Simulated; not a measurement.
Question: Species: the rutherfordium ion Rf3+. Configuration: [Rn] 5f14 7s1. Method: Dirac Kohn-Sham, LDA (Slater exchange, Perdew-Wang correlation), spin-unpolarised, spherical densities, finite nucleus; Fermi nuclear charge, rms radius 5.95 fm (estimated from 0.836 A^(1/3) + 0.57 fm); computed with a radial shooting solver on a logarithmic mesh with Libxc functionals. Some entries of the table are withheld. Estimate them.

| orbital | occ. | eigenvalue (eV) | <1/r> (bohr^-1) |
|---|---|---|---|
| 1s1/2 | 2 | -157038.4 | 155.6 |
| 2s1/2 | 2 | -30833.50 | 40.65 |
| 2p1/2 | 2 | -29933.22 | 40.85 |
| 2p3/2 | 4 | -22749.23 | 26.31 |
| 3s1/2 | 2 | -8096.994 | 14.52 |
| 3p1/2 | 2 | -7668.232 | 14.48 |
| 3p3/2 | 4 | -5961.132 | 10.61 |
| 3d3/2 | 4 | -5284.985 | 10.51 |
| 3d5/2 | 6 | -4967.590 | 9.847 |
| 4s1/2 | 2 | -2225.527 | 6.220 |
| 4p1/2 | 2 | -2021.927 | 6.126 |
| 4p3/2 | 4 | -1550.193 | 4.798 |
| 4d3/2 | 4 | (1) | 4.631 |
| 4d5/2 | 6 | (2) | 4.394 |
| 4f5/2 | 6 | -724.6111 | 4.168 |
| 4f7/2 | 8 | -701.4051 | 4.079 |
| 5s1/2 | 2 | -548.9930 | (3) |
| 5p1/2 | 2 | -462.2034 | (4) |
| 5p3/2 | 4 | -334.9984 | (5) |
| 5d3/2 | 4 | -208.0991 | 2.009 |
| 5d5/2 | 6 | -189.5357 | 1.910 |
| 6s1/2 | 2 | (6) | 1.194 |
| 6p1/2 | 2 | -78.1479 | 1.075 |
| 6p3/2 | 4 | -57.1124 | 0.8584 |
| 5f5/2 | 6 | -47.4223 | 1.433 |
| 5f7/2 | 8 | -44.4094 | 1.390 |
| 7s1/2 | 1 | -28.3470 | 0.4732 |
| 6d3/2 | 0 | -28.1460 | (7) |
| 6d5/2 | 0 | -26.6290 | (8) |
| 7p1/2 | 0 | -22.0911 | 0.4111 |
| 7p3/2 | 0 | -18.7207 | 0.3561 |
| 6f5/2 | 0 | -10.2020 | 0.2760 |
| 6f7/2 | 0 | -10.1268 | 0.2739 |

Answer: 
(1) 4d3/2 eigenvalue (eV): -1229.356
(2) 4d5/2 eigenvalue (eV): -1147.711
(3) 5s1/2 <1/r> (bohr^-1): 2.850
(4) 5p1/2 <1/r> (bohr^-1): 2.742
(5) 5p3/2 <1/r> (bohr^-1): 2.225
(6) 6s1/2 eigenvalue (eV): -105.3545
(7) 6d3/2 <1/r> (bohr^-1): 0.6126
(8) 6d5/2 <1/r> (bohr^-1): 0.5800

Timing: the calculation behind this took 0.3 s on one thread of Arm Neoverse N1. The host was shared, so the time is rough.
